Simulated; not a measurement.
Isomers of C8H16Br4O2Ti (singlet), relaxed with PBE-D4/def2-SVP; total energies from the program at PBE0-D4/def2-TZVP.

```tsv
isomer	description	energy (Eh)
A	cis-Ti(THF)2Br4 (C8H16Br4O2Ti)	-11609.55793
B	trans-Ti(THF)2Br4 (C₈H₁₆Br₄O₂Ti)	-11609.56003
```

Single mean-field runs in def2-TZVP are fitted with def2-universal-jkfit.

Work out the relative energies (1 Eh = 2625.5 kJ/mol) and the Boltzmann populations at 800 K from electronic energies alone (R = 8.314 J/mol/K).

ΔE: A 5.5, B 0.0 kJ/mol. RT = 6.65 kJ/mol. Factors exp(−ΔE/RT): A 0.437, B 1; sum 1.437. Populations: A 30.4 %, B 69.6 %. Zero-point energy, vibrational entropy and symmetry numbers are left out and can shift these; an error of 4 kJ/mol changes a ratio by a factor of 1.8. Over the other density-functional and correlated levels in def2 sets, the gap between B and A ranges from -13 to 9 kJ/mol.

Timing: of two timed runs behind this (PBE0-D4/def2-TZVP single point), the shorter took 4.5 s of wall time and the longer 4.6 s, on one NVIDIA H100 GPU, with 2 threads of AMD EPYC 7R13. Shared hosts and GPUs; development build.
